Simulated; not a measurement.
Mean bond length (Å) of eight boron compounds: PBE-D3(BJ) beside PBE0-D3(BJ), computed with an electronic-structure code for isolated molecules in the bases named; differences from unrounded values. The eight are the first of their class met in an unordered collection, after screening for sound electronic states; none was chosen by its value. Each level has its own optimised geometry.

```csv
molecule,basis,PBE0-D3(BJ),PBE-D3(BJ),difference
"C₃H₅BO₃, SMILES OB(O)C1=COC1",def2-SVP,1.265,(withheld),(withheld)
"B(Me)2(OMe) (C3H9BO), SMILES COB(C)C",def2-SVP,1.218,(withheld),(withheld)
"2-hydroxy-3H-oxaborole (C₃H₅BO₂), SMILES O1B(O)CC=C1",def2-SVP,1.263,1.273,0.010
"B(CCH)(Cl)(OMe) (C3H4BClO), SMILES C#CB(Cl)OC",def2-SVP,1.293,1.303,0.010
"B(H)(OAc)(OH) (C2H5BO3), SMILES OBOC(C)=O",def2-SVP,1.225,1.236,0.011
"C2H6BClO2, SMILES CCOB(O)Cl",def2-SVP,1.261,(withheld),(withheld)
"B(H)(NHMe)(OMe) (C2H8BNO), SMILES CNBOC",def2-SVP,1.204,1.214,0.009
"B(Me)2(OH)(NH3) (C2H10BNO), SMILES CB(C)O.N (of its parts, which are bonded in the computed structure), neutral, multiplicity 1",def2-SVP,1.217,1.226,0.009
```

**Question.** Some entries are withheld; supply them. (An estimate is asked for; the answer gives what the named calculation found.)

**Answer.** 
- C2H6BClO2, SMILES CCOB(O)Cl, PBE-D3(BJ): 1.271
- C2H6BClO2, SMILES CCOB(O)Cl, difference: 0.010
- B(Me)2(OMe) (C3H9BO), SMILES COB(C)C, PBE-D3(BJ): 1.227
- B(Me)2(OMe) (C3H9BO), SMILES COB(C)C, difference: 0.009
- C₃H₅BO₃, SMILES OB(O)C1=COC1, PBE-D3(BJ): 1.276
- C₃H₅BO₃, SMILES OB(O)C1=COC1, difference: 0.011

PBE-D3(BJ) lies below PBE0-D3(BJ) in 0 and above it in 8 of the eight; the mean signed difference is 0.010 and the largest 0.011 Å.
